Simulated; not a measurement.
`C[O][Ga]([CH3])[F]` → `[CH3][GaH][O]CF`  (isomerisation)

Calculated with an electronic-structure code (gas phase, PBE0-D4/def2-TZVP geometries, no zero-point term in ΔE). CBS: MP2 limit from def2 TZ/QZ plus the TZ coupled-cluster correction, frozen cores. DFT in def2-TZVPP. B3LYP here is the variant with VWN-RPA as its local correlation; programs differ in this. For Ga outer-core shells are correlated without core-valence functions, which leaves a few kJ/mol of doubt a bond. Scalar relativity is left out up to krypton. One conformer a species, not always the lowest.

```
        level  ΔE (kJ/mol)
        B3LYP        123.8
HF/def2-TZVPP        123.8
```

Task: What does CCSD(T)/CBS give? (An estimate is asked.)

Result: The calculation gave: +129.4 kJ/mol. The listed levels differ from it by -5.6, -5.6 kJ/mol.

Largest T1 diagnostic among the species: 0.014.

In def2-TZVPP, CCSD(T) changes the Hartree–Fock value by +3.5 kJ/mol (the triples alone add −0.3 kJ/mol) and MP2 changes it by +12.3 kJ/mol.

CCSD(T)/CBS has its own doubt, a few kJ/mol and more with outer-core shells, so smaller differences from it don't rank the levels.

Wall-clock times of runs on species here (11 atoms): PBE0-D4/def2-TZVPP single point (2 runs), 3.9 to 6 s each on 2 to 4 threads; CCSD(T)/def2-TZVPP single point (2 runs), 7 s to 5.2 min each on 2 to 4 threads, plus one NVIDIA H100 GPU for one of the runs. They ran on AMD EPYC 7R13 or Arm Neoverse V1. The hosts and some GPUs were shared, and the program was a development build.
